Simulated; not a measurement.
A nudged elastic band was laid between two geometries of BClH3N + H2O (9 atoms, charge 0, multiplicity 1).

Computed with an electronic-structure code, RKS CAM-B3LYP-D4/6-31G*.

```json
{
 "movable images": "7",
 "climbing image": "yes",
 "spring": "5.0 eV/Å²",
 "optimiser": "quadratic models (default)",
 "start path": "through a guess of the saddle point",
 "force threshold": "0.05 eV/Å",
 "iteration limit": "60",
 "end points": "relaxed"
}
```

First end point:

```xyz
9
Properties=species:S:1:pos:R:3
B -0.178 -0.363 -0.113
H -0.255 -0.913 0.937
Cl 1.446 0.120 -0.707
N -1.272 -0.177 -0.936
H -2.207 -0.412 -0.636
H -1.224 0.286 -1.832
O -0.067 1.976 1.528
H 0.613 2.161 0.864
H 0.403 1.453 2.193
```

Last end point:

```xyz
9
Properties=species:S:1:pos:R:3
B -0.058 0.610 -0.639
H -0.093 -0.019 3.336
Cl 1.484 0.151 -1.442
N -1.257 0.085 -1.118
H -1.311 -0.548 -1.899
H -2.140 0.320 -0.691
O -0.042 1.460 0.424
H 0.847 1.757 0.652
H -0.173 0.316 2.675
```

Question: What changes between the two ends?

Answer: Bonds broken: B1–H2, O7–H9. Bonds formed: B1–O7, H2–H9. BClH3N + H2O becomes BClH3NO + H2.

Question: What energy profile does the band end with?

Answer: The forces met the threshold. The highest image is number 3 of 0 to 8, 1.52 eV above the first end and 2.59 eV above the last; the last end lies 1.07 eV below the first. Neighbouring images differ by up to 1.9 eV, so the band resolves the path poorly. A vibrational analysis at the climbing image gives one clearly imaginary mode, 1570i cm⁻¹: a first-order saddle point. The orbitals stay closed-shell, which can raise the energy where a bond breaks towards radicals; this wasn't checked here.

```csv
image,path coordinate (Å),energy (eV),B1–H2 (Å),O7–H9 (Å),B1–O7 (Å)
0,0.00,0.00,1.19,0.97,2.86
1,1.23,0.28,1.20,0.97,1.86
2,2.46,0.59,1.20,0.97,1.68
3,3.69,1.52,1.40,1.22,1.56
4,4.39,-0.38,2.03,1.86,1.38
5,5.09,-0.98,2.68,2.43,1.36
6,5.79,-1.05,3.30,2.61,1.36
7,6.49,-1.06,3.70,2.56,1.36
8,7.19,-1.07,4.03,2.53,1.36
```

Question: What is the geometry of the highest image?

Answer: 
```xyz
9
Properties=species:S:1:pos:R:3
B -0.126 0.272 0.121
H -0.380 -0.248 1.391
Cl 1.489 -0.442 -0.328
N -1.171 0.172 -0.842
H -1.243 -0.669 -1.396
H -2.073 0.576 -0.634
O 0.001 1.699 0.747
H 0.927 1.995 0.708
H -0.165 0.777 1.532
```

The band took 31 iterations and of the order of 12 core-minutes.

Time of the run: 6.5 min on 2 threads of Arm Neoverse V1, with other jobs on the host, peak memory 0.2 GiB.
